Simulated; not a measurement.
Am XCI, 5 electrons, occupied as [He] 2s2 2p1.

Calculated with a radial shooting solver on a logarithmic mesh with Libxc functionals: Dirac Kohn-Sham, PBE, spin-unpolarised, spherical densities, finite nucleus; open shells fill j = l - 1/2 first; Fermi nuclear charge, rms radius 5.9048 fm.

Energy parts (hartree):
| part | energy |
|---|---|
| total | -14263.7362 |
| kinetic | 19922.1990 |
| electron-nucleus | -34466.5438 |
| Hartree | 398.1426 |
| exchange-correlation | -117.5340 |

Orbitals (lengths in bohr, moments of r in powers of bohr):
| orbital | occ. | eigenvalue (hartree) | <r^4> |
|---|---|---|---|
| 1s1/2 | 2 | -5053.916 | 1.626e-07 |
| 2s1/2 | 2 | -1267.885 | 0.00001905 |
| 2p1/2 | 1 | -1254.081 | 0.00001038 |
| 2p3/2 | 0 | -1074.329 | 0.00002001 |

The highest occupied level is 2p1/2 at -34125 eV. Summed over all electrons, <r^2> = 0.009240 bohr^2, which gives a Langevin (diamagnetic) susceptibility term of -0.00732 x 10^-6 cm^3/mol.

The run behind this took 0.03 s on one thread (processor not recorded).
